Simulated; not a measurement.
Isolated molecules relaxed with PBE0-D4/def2-TZVP; ΔE leaves out vibrations. CBS: MP2 limit from def2 TZ/QZ plus the TZ coupled-cluster correction, frozen cores. Functionals use def2-TZVPP. B3LYP here is the variant with VWN-RPA as its local correlation; programs differ in this.

Reaction (formal exchange of groups at the Si–Si bond): `[SiH3][SiH]1C=CS1` + `FC1COC1` → `FC1([SiH3])COC1` + `C1=CS[SiH2]1`

```json
{"level": "PBE-D4", "ΔE (kcal/mol)": "9.1", "difference from CCSD(T)/CBS": "2.9"}
{"level": "r2SCAN-D4", "ΔE (kcal/mol)": "7.5", "difference from CCSD(T)/CBS": "1.3"}
{"level": "PBE0-D4", "ΔE (kcal/mol)": "8.9", "difference from CCSD(T)/CBS": "2.7"}
{"level": "B3LYP-D4", "ΔE (kcal/mol)": "6.9", "difference from CCSD(T)/CBS": "0.7"}
{"level": "ωB97X-V", "ΔE (kcal/mol)": "6.2", "difference from CCSD(T)/CBS": "0.0"}
{"level": "ωB97M-V", "ΔE (kcal/mol)": "5.0", "difference from CCSD(T)/CBS": "-1.2"}
{"level": "B2PLYP", "ΔE (kcal/mol)": "6.5", "difference from CCSD(T)/CBS": "0.3"}
{"level": "PBE", "ΔE (kcal/mol)": "9.2", "difference from CCSD(T)/CBS": "3.0"}
{"level": "r2SCAN", "ΔE (kcal/mol)": "7.5", "difference from CCSD(T)/CBS": "1.3"}
{"level": "PBE0", "ΔE (kcal/mol)": "9.0", "difference from CCSD(T)/CBS": "2.8"}
{"level": "B3LYP", "ΔE (kcal/mol)": "7.0", "difference from CCSD(T)/CBS": "0.8"}
{"level": "HF/def2-TZVPP", "ΔE (kcal/mol)": "5.9", "difference from CCSD(T)/CBS": "-0.3"}
{"level": "MP2/def2-TZVPP", "ΔE (kcal/mol)": "5.7", "difference from CCSD(T)/CBS": "-0.5"}
{"level": "SCS-MP2/def2-TZVPP", "ΔE (kcal/mol)": "5.4", "difference from CCSD(T)/CBS": "-0.8"}
{"level": "CCSD/def2-TZVPP", "ΔE (kcal/mol)": "6.3", "difference from CCSD(T)/CBS": "0.1"}
{"level": "CCSD(T)/def2-TZVPP", "ΔE (kcal/mol)": "6.4", "difference from CCSD(T)/CBS": "0.2"}
{"level": "HF/def2-QZVPP", "ΔE (kcal/mol)": "5.8", "difference from CCSD(T)/CBS": "-0.4"}
{"level": "MP2/def2-QZVPP", "ΔE (kcal/mol)": "5.6", "difference from CCSD(T)/CBS": "-0.6"}
{"level": "SCS-MP2/def2-QZVPP", "ΔE (kcal/mol)": "5.2", "difference from CCSD(T)/CBS": "-1.0"}
{"level": "HF/CBS(def2)", "ΔE (kcal/mol)": "5.8", "difference from CCSD(T)/CBS": "-0.4"}
{"level": "MP2/CBS(def2)", "ΔE (kcal/mol)": "5.5", "difference from CCSD(T)/CBS": "-0.7"}
{"level": "CCSD/CBS(def2)", "ΔE (kcal/mol)": "6.2", "difference from CCSD(T)/CBS": "0.0"}
{"level": "CCSD(T)/CBS", "ΔE (kcal/mol)": "6.2", "difference from CCSD(T)/CBS": "0"}
```

Largest T1 diagnostic among the species: 0.014.

CCSD(T)/CBS has its own doubt, a few kJ/mol and more with outer-core shells, so smaller differences from it don't rank the levels.

Wall-clock times of runs on species here (8 to 13 atoms): PBE-D4/def2-TZVPP single point (4 runs), 1.5 to 2.6 s each on 2 to 4 threads, plus one NVIDIA H100 GPU for one of the runs; B3LYP-D4/def2-TZVPP single point (4 runs), 2.4 to 4.9 s each on 2 to 4 threads, plus one NVIDIA H100 GPU for one of the runs; wB97X-V/def2-TZVPP single point (4 runs), 3.5 to 8 s each on 2 to 4 threads, plus one NVIDIA H100 GPU for one of the runs; B97M-V/def2-TZVPP single point, 10 s on 2 threads; PBE0-D4/def2-TZVP relaxation (4 runs), 14 to 31 s each on 2 to 4 threads, plus one NVIDIA H100 GPU for one of the runs; PBE0-D4/def2-TZVP vibrational analysis, 98 s on 2 threads. They ran on AMD EPYC 7R13 or Arm Neoverse V2. The hosts and some GPUs were shared with other jobs. The program was a development build.
